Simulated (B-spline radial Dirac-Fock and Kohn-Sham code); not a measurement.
**Subshell cross sections of Mt⁷⁺, photon energy 140 eV**

System: meitnerium as Mt⁷⁺ in the configuration [Rn] 5f14 6d2 (predicted ground configuration).

These are calculated numbers from a radial atomic solver; the model is the independent-particle Dirac-Slater model, thresholds from Dirac-Fock. The asymmetry parameter β is from the dipole term alone. Kinetic energies are from the vacuum level. Open shells are spread statistically over j, without multiplet splitting.

| subshell | electrons | binding (eV) | kinetic (eV) | σ (kb) | β |
| --- | --- | --- | --- | --- | --- |
| P3 (6p3/2) | 4 | 138.5 | 1.51 | 325 | 0.35 |
| P4 (6d3/2) | 0.8 | 93.89 | 46.11 | 54.2 | 1.71 |
| P5 (6d5/2) | 1.2 | 90.69 | 49.31 | 66.2 | 1.84 |

Branching ratios of the spin-orbit partners (statistical value in brackets): 6d 1.22 (1.50).

At such low photon energies correlation between channels can change these cross sections by tens of per cent.
